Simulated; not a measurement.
Reactions of `CC[Te]C`.

Program: an electronic-structure code. Geometries: PBE0-D4/def2-TZVP. ΔE: electronic, gas phase. CCSD(T)/CBS is the MP2 limit (def2-TZVPP, def2-QZVPP) plus CCSD(T) − MP2 in def2-TZVPP, frozen cores. This one scheme is used for every species, atoms too. No spin–orbit coupling; open shells (•) take unrestricted orbitals. Spin–orbit coupling would lower the free atoms: a little for C; strongly for Te. Elements past krypton have def2 core potentials. Bonds to Te are less sure, by a few kJ/mol each and by 10 to 20 or more in all where they break to atoms, as the def2 sets lack core-valence functions. Each species was taken in one conformer, which may not be the lowest.

```json
{"reaction": "`CC[Te]C` + `C=CF` → `C=C(F)[Te]C` + `CC`", "CCSD(T)/CBS(def2) (kJ/mol)": "0"}
{"reaction": "`CC[Te]C` + `C=N` → `C[Te]C=N` + `CC`", "CCSD(T)/CBS(def2) (kJ/mol)": "-12"}
{"reaction": "`CC[Te]C` + SiH₄ → `CC[Te][SiH3]` + CH₄", "CCSD(T)/CBS(def2) (kJ/mol)": "-97"}
{"reaction": "`CC[Te]C` + `S[SiH2]BCl` → `CS[SiH2]BCl` + `C[Te]C`", "CCSD(T)/CBS(def2) (kJ/mol)": "11"}
{"reaction": "`CC[Te]C` + `OBO` → `CC[Te]B(O)O` + CH₄", "CCSD(T)/CBS(def2) (kJ/mol)": "?"}
{"reaction": "`CC[Te]C` + `CN1BC1` → `CCN1BC1` + `C[Te]C`", "CCSD(T)/CBS(def2) (kJ/mol)": "?"}
{"reaction": "`CC[Te]C` + H₂ → `CC[TeH]` + CH₄", "CCSD(T)/CBS(def2) (kJ/mol)": "-56"}
{"reaction": "`CC[Te]C` + `C#C[SiH3]` → `C#C[SiH2][Te]C` + `CC`", "CCSD(T)/CBS(def2) (kJ/mol)": "?"}
{"reaction": "`CC[Te]C` → 3 C• + 8 H• + Te•", "CCSD(T)/CBS(def2) (kJ/mol)": "4325"}
{"reaction": "`CC[Te]C` → `CCC[TeH]`", "CCSD(T)/CBS(def2) (kJ/mol)": "10"}
```

Problem. Fill in the missing values. (Best estimate.)

Solution. Computed: `CC[Te]C` + `OBO` → `CC[Te]B(O)O` + CH₄: -76.0 kJ/mol; `CC[Te]C` + `CN1BC1` → `CCN1BC1` + `C[Te]C`: -10.2 kJ/mol; `CC[Te]C` + `C#C[SiH3]` → `C#C[SiH2][Te]C` + `CC`: -92.9 kJ/mol.

Largest T1 diagnostic: 0.013, for `S[SiH2]BCl`.

Wall-clock times of runs on species here (2 to 13 atoms): PBE0-D4/def2-TZVPP single point (21 runs), 0.05 to 6.5 s each on 2 to 4 threads, plus one NVIDIA H100 GPU for one of the runs; CCSD(T)/def2-TZVPP single point (21 runs), 0.1 s to 7.5 min each on 2 to 4 threads, plus one NVIDIA H100 GPU for one of the runs. They ran on various AMD EPYC and Arm Neoverse processors (where recorded). Some hosts and some GPUs were shared, so the times are rough. The program was a development build.
